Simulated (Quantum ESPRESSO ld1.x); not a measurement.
Values are calculated unless marked as measured or tabulated.
Np II, configuration [Rn] 5f4 6d1 7p1 (not the ground configuration). Code: ld1.x of Quantum ESPRESSO 7.5. Model: scalar-relativistic Kohn-Sham, LDA (Slater exchange, VWN5 correlation), spin-polarised, spherical densities, point nucleus; open shells are filled with parallel spins first. Some entries of the table are withheld. Estimate them.

| orbital | occ. | eigenvalue (hartree) | <r> (bohr) |
|---|---|---|---|
| 1s up | 1 | -4378.66 | 0.01342 |
| 1s down | 1 | -4378.66 | 0.01342 |
| 2s up | 1 | -822.382 | 0.05637 |
| 2s down | 1 | -822.381 | 0.05637 |
| 2p up | 3 | -680.411 | 0.05270 |
| 2p down | 3 | -680.410 | 0.05270 |
| 3s up | 1 | -208.604 | 0.1455 |
| 3s down | 1 | -208.591 | 0.1455 |
| 3p up | 3 | -169.331 | 0.1500 |
| 3p down | 3 | -169.316 | 0.1500 |
| 3d up | 5 | -135.913 | 0.1365 |
| 3d down | 5 | -135.901 | 0.1365 |
| 4s up | 1 | -53.7105 | 0.3147 |
| 4s down | 1 | -53.6997 | 0.3147 |
| 4p up | 3 | -40.8929 | 0.3397 |
| 4p down | 3 | -40.8829 | 0.3397 |
| 4d up | 5 | -28.2287 | 0.3522 |
| 4d down | 5 | -28.2178 | 0.3522 |
| 4f up | 7 | -14.8683 | 0.3475 |
| 4f down | 7 | -14.8531 | 0.3474 |
| 5s up | 1 | -12.2751 | 0.6526 |
| 5s down | 1 | -12.2264 | 0.6516 |
| 5p up | 3 | -8.28340 | 0.7360 |
| 5p down | 3 | -8.22155 | 0.7346 |
| 5d up | 5 | -4.15090 | 0.8627 |
| 5d down | 5 | -4.07547 | 0.8607 |
| 6s up | 1 | -2.15493 | 1.432 |
| 6s down | 1 | -2.07092 | 1.437 |
| 6p up | 3 | -1.19117 | (1) |
| 6p down | 3 | -1.11813 | (2) |
| 5f up | 4 | -0.46947 | 1.381 |
| 5f down | 0 | -0.38732 | 1.402 |
| 6d up | 1 | -0.35604 | 2.816 |
| 6d down | 0 | -0.30174 | 2.898 |
| 7p up | 1 | -0.24143 | 4.745 |
| 7p down | 0 | -0.20550 | 5.022 |

Answer. 
(1) 6p up <r> (bohr): 1.768
(2) 6p down <r> (bohr): 1.780

Cost: the calculation behind this took 0.91 s of wall time on one thread (processor not recorded).
